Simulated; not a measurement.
Mulliken charges of CH$_{3}$F$_{3}$GeO, SMILES `C[O][Ge]([F])([F])[F]` from ωB97M-V/def2-TZVPP (PBE0-D4/def2-TZVP geometry).

```
atom   x (Å)   y (Å)   z (Å)  charge (e)
  C1   0.202  -1.154   0.825      -0.198
  O2   0.847  -0.235  -0.052      -0.369
 Ge3  -0.046   1.043  -0.789       1.149
  F4  -1.315   0.473  -1.775      -0.333
  F5   1.009   1.958  -1.751      -0.321
  F6  -0.767   2.080   0.357      -0.334
  H7   0.967  -1.852   1.163       0.132
  H8  -0.584  -1.713   0.310       0.137
  H9  -0.223  -0.646   1.695       0.137
```

**Question.** By hand: the dipole of these point charges (1 e Å = 4.8032 D).

**Answer.** Σ q r = (-0.018, -0.535, 0.411) e Å, of length 0.675 e Å = 3.24 D.

**Question.** How does the dipole of the full density compare? (An estimate is asked.)

**Answer.** Computed: (-0.010, -0.430, 0.332) e Å, 2.61 D; the point charges give 1.24 times that, at 0° from its direction.

Point charges leave out the atoms' own dipoles, such as those of lone pairs, and Mulliken's split depends on the basis, so the two needn't agree.

Wall-clock times of runs on this molecule (9 atoms): PBE0-D4/def2-TZVPP single point, 24 s on 2 threads; PBE0-D4/def2-TZVP relaxation, 2.1 min on one NVIDIA H100 GPU, with 2 threads. The processor wasn't recorded. Some GPUs were shared, so the times are rough. The program was a development build.
